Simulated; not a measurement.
Correlation energies from several functionals, in hartree. Species: Lu+ [Xe] 4f14 6s2; Po56+ [Ar] 3d10; Yb2+ [Xe] 4f14; Mo+ [Kr] 4d5; Cu+ [Ar] 3d10. Method: non-relativistic Kohn-Sham, exchange-only B88, spin-polarised, spherical densities, point nucleus; computed with a radial shooting solver on a logarithmic mesh with Libxc functionals. Every spin shell is full or empty, so the densities are truly spherical. Functionals are evaluated on that one density, not self-consistently.

functional      Lu+    Po56+     Yb2+      Mo+      Cu+
PW92        -7.1818  -3.7303  -7.0453  -3.7953  -2.5121
VWN5        -7.2116  -3.7414  -7.0750  -3.8129  -2.5241
PZ          -7.1860  -3.7455  -7.0486  -3.7881  -2.5076
PBEsol      -4.6767  -1.9292  -4.5925  -2.3550  -1.5166
LYP         -3.7658  -1.5769  -3.6912  -1.9962  -1.3494
P86         -4.6949  -2.2814  -4.6046  -2.3467  -1.5001
PW91        -4.4763  -1.9224  -4.3993  -2.2437  -1.4378
AM05        -6.7464  -3.4729  -6.6204  -3.5245  -2.3124
OP (B88)    -3.6770  -1.5925  -3.6181  -1.9287  -1.3050
TPSS        -4.1644  -1.6774  -4.0925  -2.0692  -1.3270
revTPSS     -4.2036  -1.6878  -4.1281  -2.0959  -1.3480
SCAN        -4.2332  -1.6631  -4.1490  -2.0700  -1.3397
r2SCAN      -4.2514  -1.6676  -4.1659  -2.0849  -1.3465
B95         -5.1741  -2.4653  -5.0813  -2.4969  -1.5834
Tao-Mo      -4.0654  -1.6165  -3.9964  -1.9888  -1.2615

Time and hardware: 5 timed runs behind this took 0.12 to 0.28 s of wall time each (median 0.18 s), on one thread of Arm Neoverse V2. The hosts were shared, so the times are rough.
